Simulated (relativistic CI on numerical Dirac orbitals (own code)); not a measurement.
Computed by Dirac-Coulomb-Breit CI, separate exchange-only KLI orbitals for each configuration, model QED (radiative potential, 1s self-energy scaled to tabulated hydrogen-like ionisation energies), unscaled Slater integrals (own radial code, finite nucleus).

The strongest absorption lines from the ground level of an ion, among the configurations computed and to levels below about 843 eV (vacuum wavelength in nm, gf): 1.4710 (0.04), 1.4758 (0.12), 1.4765 (0.17), 1.4773 (0.065), 1.4782 (0.016), 1.4829 (0.058), 1.4876 (0.083), 2.6135 (2.6).

Which ion is it?
A. Cf³⁹⁺
B. Sg⁴⁵⁺
C. Sg⁴⁷⁺
D. Ds⁵¹⁺

C. Sg⁴⁷⁺ has 59 electrons and the ground level 4s2 4p6 4d10 4f13 2F°_7/2; the strongest line goes to 4s2 4p6 4d9 4f14 2D_5/2. The pattern of lines fixes the number of electrons, and along that sequence the line energies rise steadily with the charge (about as its square where n changes within one kind of shell, about linearly where n is kept but much faster in heavy ions where fine structure, which grows about as Z⁴, sets the gap, and irregularly where shells cross), which fixes Z. Configurations outside the model, such as inner-shell arrays, can give stronger lines. At this charge energies of transitions that change n are usually good to better than 1 %, and those within a shell (Δn = 0) to a few per cent.

LS names give the leading component of a level, which can be under half, so a name can repeat, a term be missing and a line seem to break the LS rules.

Time and hardware: the calculation behind this took 1.1 s of wall time on one thread (processor not recorded).
